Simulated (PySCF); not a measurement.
From results back to the method.

Species: (Cl2Al-mu-Me)2, C₂H₆Al₂Cl₄.
Z-matrix (Å and degrees, PBE0-D3(BJ)/def2-SVP geometry), rows numbered from 1:
```
Al
Cl  1  2.1068
Cl  1  2.1010  2  119.35
C   1  2.0974  2  109.21  3  -122.71
Al  4  2.0952  1   74.70  2  -110.25
Cl  5  2.1022  4  106.66  1  -119.76
Cl  5  2.1066  4  109.51  1   110.29
C   1  2.0965  2  109.76  3   122.84
H   4  1.1082  1   80.52  2    39.23
H   4  1.1078  1  139.89  2   -54.25
H   4  1.0998  1  109.58  2   145.10
H   8  1.0998  1  109.19  2  -145.41
H   8  1.1078  1  140.15  2    54.90
H   8  1.1081  1   80.93  2   -39.33
```

The closed-shell ground state was solved 3 times with PySCF (density fitting, gas phase), always in the pcSseg-1 (pcSseg-2 on Al) basis (246 functions), with these functionals: B3LYP, PBE and PBE0.

```
row  total energy (Eh)  HOMO (eV)  LUMO (eV)  dipole (D)
  P         -2404.8282      -9.27      -0.27        0.22
  Q         -2404.6235      -7.83      -1.09        0.22
  R         -2405.8648      -8.95      -0.41        0.22
```

Which functional belongs to which row?

P = PBE0, Q = PBE, R = B3LYP. By rising HOMO–LUMO gap: PBE (GGA) 6.74 eV; B3LYP (global hybrid, 20 % exact exchange) 8.54 eV; PBE0 (global hybrid, 25 % exact exchange) 9.00 eV. Total energies of different functionals aren't bounds to one another; each is stationary for its own functional.

Wall-clock times with 14 atoms in the input: B3LYP/pcSseg-1 Al:pcSseg-2 NMR shielding, 35 s; PBE/pcSseg-1 Al:pcSseg-2 NMR shielding, 44 s; PBE0/pcSseg-1 Al:pcSseg-2 NMR shielding, 46 s. They ran on one thread of Arm Neoverse V2. The times give a sense of scale, and aren't a controlled comparison. The hosts were shared with other jobs, which can slow a run.
